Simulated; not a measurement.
Cost and result up the ladder for Mn(tmeda)(tfac)2 (C16H24F6MnN2O4) (53 atoms). Charge 0, multiplicity 6. Geometry: PBE-D4/def2-SVP.

```xyz
53

Mn    0.0099   -0.2284   -0.0468
N     0.0340   -2.2527    1.0908
C     1.0929   -2.1905    2.1101
C    -1.2728   -2.4703    1.7281
C     0.3155   -3.2687    0.0586
C     1.3562   -2.7946   -0.9576
N     0.9218   -1.5874   -1.6825
C    -0.1243   -1.8699   -2.6744
C     2.0558   -0.8986   -2.3198
H     1.1565   -3.1462    2.6845
H     0.8737   -1.3604    2.8079
H     2.0708   -1.9698    1.6452
H    -1.3111   -3.4445    2.2730
H    -2.0670   -2.4329    0.9596
H    -1.4607   -1.6499    2.4478
H    -0.6389   -3.4948   -0.4584
H     0.6593   -4.2273    0.5194
H     1.5876   -3.6304   -1.6638
H     2.3037   -2.5454   -0.4388
H     0.2476   -2.5512   -3.4779
H    -0.4526   -0.9170   -3.1303
H    -1.0116   -2.3209   -2.1931
H     2.5379   -1.5371   -3.0987
H     1.6887    0.0328   -2.7918
H     2.7969   -0.6146   -1.5505
O    -0.5188    0.9186    1.6471
C     0.0851    1.9917    1.9776
C    -0.7408    3.0804    2.6244
C     1.4688    2.2381    1.7254
C     2.2980    1.3381    1.0457
C     3.7859    1.6855    0.8617
F     4.5556    0.7962    1.5368
F     4.1119    2.9224    1.2987
F     4.1314    1.6065   -0.4458
O     1.9849    0.2057    0.5429
H    -1.5894    2.6344    3.1766
H    -1.1572    3.7209    1.8176
H    -0.1430    3.7290    3.2930
H     1.9022    3.1880    2.0612
O    -2.0143   -0.5557   -0.5705
C    -2.8510    0.3963   -0.7334
C    -4.2968    0.0886   -0.4097
C    -2.4993    1.7061   -1.1621
C    -1.1767    2.0995   -1.4323
C    -0.9037    3.5879   -1.7232
F    -0.3537    4.1723   -0.6227
F    -2.0216    4.2869   -2.0314
F    -0.0313    3.7356   -2.7372
O    -0.1272    1.3791   -1.4014
H    -4.3909   -0.0783    0.6847
H    -4.5948   -0.8583   -0.9038
H    -4.9912    0.8964   -0.7066
H    -3.2918    2.4587   -1.2538
```

The program on 4 threads of AMD EPYC 7R13 on a shared host and a share (37 GiB) of an NVIDIA H100 80GB HBM3. Times are rough, and most runs start from the orbitals of an earlier one. CAM-B3LYP-D4/def2-TZVP serves as the yardstick here, not as an exact answer. Differences are given only for rows in sets of like size (and for xTB, whose basis is part of the method), since another set adds its own error. Binding counts from free atoms at the same level (Mn sextet, N quartet, C triplet, H doublet, O triplet, F doublet; other spins of the atoms weren't run), without zero-point energy or a counterpoise term.

The 6-31G sets use Cartesian d functions. B3LYP takes the VWN-RPA correlation. Correlated methods freeze 33 core orbitals; core or outer-core shells of Mn are correlated, in sets that lack core-valence functions. The rows differ in basis, and correlated rows in double-zeta sets carry the largest basis error. Single mean-field runs in def2-SVP, def2-TZVP are fitted with def2-universal-jkfit.

Run but left out: HF/STO-3G (⟨S²⟩ 9.26, where a pure state has 8.75).

Correlated methods converge slowly with the basis, most of all in double-zeta sets.

```
                            level  functions  wall time  binding energy per atom (eV)  difference from CAM-B3LYP-D4/def2-TZVP (eV)
                         HF/6-31G        329      3.7 s                          2.84                                            –
                   B3LYP-D4/6-31G        329        8 s                          4.26                                            –
                  PBE-D4/def2-SVP        543      8.5 s                          4.66                                            –
                 PBE0-D4/def2-SVP        543        9 s                          4.52                                            –
                PBE0-D4/def2-TZVP       1057       10 s                          4.44                                         0.01
                     HF/def2-TZVP       1057       10 s                          3.09                                        -1.33
                     MP2/def2-SVP        543       11 s                          4.32                                            –
   PBE-D4/def2-TZVP (with forces)       1057       11 s                          4.57                                         0.14
r2SCAN-D4/def2-TZVP (with forces)       1057       13 s                          4.43                                         0.01
           CAM-B3LYP-D4/def2-TZVP       1057       15 s                          4.42                                         0.00
```
